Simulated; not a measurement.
Species: Bi III. Configuration: [Xe] 4f14 5d9.5 6s2 6p1.5 (fractional occupations, a model configuration). Calculated with a radial shooting solver on a logarithmic mesh with Libxc functionals: scalar-relativistic Kohn-Sham, OLYP, spin-polarised, spherical densities, finite nucleus; open shells are filled with parallel spins first (spin-orbit coupling, left out, can overturn this in heavy ions); Fermi nuclear charge, rms radius 5.5211 fm.

Local quantities along the radius. ELF = 1/(1 + alpha^2) is the electron localisation function; alpha = (tau - tau_W)/tau_unif compares the Pauli kinetic energy density with that of the uniform gas (summed over spins); -r V(r) is the screened charge that the Kohn-Sham potential of spin up presents (atomic units). tau is taken from the large components.

r (bohr)    ELF    alpha  -r V(r)
0.001754  0.999  0.02800    82.06
0.002377  0.999  0.03385    81.71
0.003221  0.998  0.04363    81.24
0.004365  0.996  0.06105    80.62
0.005916  0.991  0.09484    79.81
0.007954  0.974   0.1645    78.77
0.01078   0.901   0.3315    77.38
0.01461   0.658   0.7210    75.60
0.0198    0.371    1.303    73.35
0.02683   0.382    1.272    70.60
0.03637   0.634   0.7591    67.22
0.04929   0.740   0.5928    63.12
0.0668    0.534   0.9335    58.24
0.09053   0.355    1.349    52.64
0.1227    0.625   0.7745    46.42
0.1663    0.668   0.7047    39.73
0.2254    0.299    1.529    32.71
0.3054    0.564   0.8791    25.82
0.4139    0.703   0.6504    19.43
0.561     0.390    1.252    14.13
0.7603    0.443    1.121    10.08
1.022     0.659   0.7196    7.096
1.385     0.477    1.047    4.939
1.877     0.383    1.269    3.706
2.544     0.523   0.9554    3.105
3.448     0.431    1.148    2.547
4.674     0.098    3.034    2.525
6.334     0.003    17.16    2.350

On this mesh the ELF has minima near r = 0.023, 0.091, 0.23, 0.65, 1.9 bohr, which separate the shells, and maxima near 0.049 (0.74), 0.14 (0.71), 0.41 (0.70), 1.0 (0.66), 3.0 (0.53).

Cost: the calculation behind this took 0.38 s on one thread (processor not recorded).
